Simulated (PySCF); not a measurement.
# Levels of Fr⁸²⁺ from EOM-EA-GCCSD

Reference: closed-shell Fr⁸³⁺, [He] 2s2; one electron is added. Calculated with PySCF 2.14, two-component X2C-1e with screened spin-orbit coupling, an even-tempered Gaussian basis (16 s from 20 bohr⁻², ratio 2.6; 14 p from 25 bohr⁻², ratio 2.6; 7 d from 26 bohr⁻², ratio 2.8; 4 f from 490 bohr⁻², ratio 2.8); frozen nothing; the 28 highest virtual spinors dropped; of the others 56 kept and the rest restored at second order. No Breit or QED terms. Binding energies in eV.

| level | Koopmans |
| --- | --- |
| 2p1/2 | 27623.2 |
| 2p3/2 | 24487.2 |

**Question.** How does correlation move these levels?

**Answer.** 2p1/2: second order 27621.6, EOM-CCSD 27617.1; 2p3/2: second order 24488.5, EOM-CCSD 24488.5.

For comparison, the ionisation energy of Fr⁸²⁺ is 27590 ± 170 eV (theoretical estimate listed by NIST; NIST Atomic Spectra Database, ionization energies).

Only part of the computed levels is shown.
